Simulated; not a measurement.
Final energies of CuH in kcal/mol relative to the state "singlet", each level at its own relaxed geometry (unnamed code in def2-TZVP; correlated levels with the program's default frozen cores; open shells unrestricted; singlets unrestricted at r2SCANh, unrestricted at CAM-B3LYP, restricted at MP2). A few starts can't show that the lowest structure is among them.

The multiplicity alone is fixed; the levels may sit in different spatial states of the open shells. CCSD(T) was run as well and is left out as doubtful (T1 = 0.069).

MP2 started from a stationary point reached with r2SCANh/def2-TZVP, and so inherits that basin.

The structure taken as zero, at frozen-core MP2/def2-TZVP:

```xyz
2

Cu     0.0107    -0.0306    -0.7227
H     -0.0107     0.0306     0.7227
```
Charge 0, spin multiplicity 1.

```tsv
state	ends at MP2 as	r2SCANh	CAM-B3LYP	MP2
triplet	bonds of the start (C∞v)	50.3	56.0	95.6
singlet	bonds of the start (C∞v)	0.0	0.0	0.0
```

Frozen core orbitals: 5, fewer than the noble-gas cores hold.
